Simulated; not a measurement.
Question: Rf9+, 95 electrons, occupied as [Rn] 5f9. Calculated with a radial shooting solver on a logarithmic mesh with Libxc functionals: scalar-relativistic Kohn-Sham, SCAN, spin-polarised, spherical densities, finite nucleus; open shells are filled with parallel spins first (spin-orbit coupling, left out, can overturn this in heavy ions); meta-GGA in the generalised Kohn-Sham scheme; Fermi nuclear charge, rms radius 5.95 fm (estimated from 0.836 A^(1/3) + 0.57 fm). Some entries of the table are withheld. Estimate them.

orbital,occ.,eigenvalue (eV),<r^2> (bohr^2)
1s down,1,-157957.9,0.0001811
1s up,1,-157957.8,0.0001811
2s up,1,-31209.59,0.002658
2s down,1,-31209.50,0.002658
2p up,3,-24619.61,0.002577
2p down,3,-24619.53,0.002576
3s up,1,-8315.415,0.01711
3s down,1,-8314.524,0.01711
3p up,3,-6529.872,0.01948
3p down,3,-6528.802,0.01948
3d up,5,-5265.522,0.01647
3d down,5,-5264.514,0.01647
4s up,1,-2390.762,0.07704
4s down,1,-2390.020,0.07705
4p up,3,-1809.227,0.09359
4p down,3,-1808.588,0.09357
4d up,5,-1325.070,0.1011
4d down,5,-1324.267,0.1010
4f up,7,-850.2555,0.09394
4f down,7,-848.9586,0.09385
5s up,1,-686.6903,0.3075
5s down,1,-682.4210,0.3062
5p up,3,-497.6070,0.3966
5p down,3,-492.3988,0.3962
5d up,5,-325.7059,0.5129
5d down,5,-320.4307,0.5157
6s up,1,-213.9550,1.266
6s down,1,-212.9478,1.283
5f up,7,-164.5252,0.7922
6p up,3,(1),(2)
6p down,3,(3),(4)
5f down,2,-159.8125,0.8067

Answer: 
(1) 6p up eigenvalue (eV): -160.9469
(2) 6p up <r^2> (bohr^2): 1.771
(3) 6p down eigenvalue (eV): -160.1013
(4) 6p down <r^2> (bohr^2): 1.776

The calculation behind this took 0.32 s on one thread (processor not recorded).
